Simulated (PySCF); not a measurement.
Ga(Vi)2(NMe2), C6H12GaN, SMILES C=[CH][Ga]([CH]=C)[N](C)C, singlet at its GFN2-xTB optimised geometry (Å):

```
20

Ga    -0.2578     0.5088     0.0000
C     -1.2851    -1.2393    -0.0165
C     -0.8596    -2.3474     0.5778
H     -2.2619    -1.2584    -0.5011
H     -1.4342    -3.2664     0.5879
H      0.0957    -2.3886     1.0852
C     -1.1957     2.3026     0.0000
C     -2.5118     2.3449     0.1695
H     -0.6575     3.2361    -0.1573
H     -3.0815     3.2664     0.1665
H     -3.0887     1.4411     0.3282
N      1.5949     0.5088     0.0000
C      2.3912     1.6813     0.3062
C      2.4149    -0.6485    -0.2995
H      3.0336     1.5084     1.1805
H      3.0384     1.9577    -0.5370
H      1.7256     2.5194     0.5276
H      3.0887    -0.4464    -1.1431
H      3.0331    -0.9387     0.5612
H      1.7669    -1.4861    -0.5682
```

Method: PBE0/def2-SVP (PySCF). Cells within 0.4 Å of a nucleus heavier than hydrogen are left out (blank, or x).

Map of the electron localisation function on the plane z = 0.6 Å:

```
|00000000000000000000000000000|
|00000000000000000000000000000|
|00000110000000000000000000000|
|00004886000034100000000000000|
|00029999300278500023000000000|
|00049999600488600499500000000|
|00028999633588400999810000000|
|00003787587566201999820000000|
|00000363298565201999843100000|
|00004898577687400598257410000|
|00049999634786310044x68720000|
|00069999502431112356578730000|
|00039998101212216877434200000|
|00003540001213217987300000000|
|00000000014311116886222100000|
|00000000136863213433589971000|
|00000001356775200013899994000|
|00000002456662000013899995000|
|00000001358973210001499993000|
|000000001487x6882000147840000|
|00000000035xx5997000001100000|
|00000000289827998000000000000|
|00000001899985675000000000000|
|00000003999982111000000000000|
|00000002999981000000000000000|
|00000000499940000000000000000|
|00000000013200000000000000000|
|00000000000000000000000000000|
|00000000000000000000000000000|
```
Scale: ten equal steps from 0.000 (start of '0') to 0.999 (end of '9'), in the order '0123456789'; x runs from -5.50 to 5.50, y from -5.50 (bottom) to 5.50 (top).
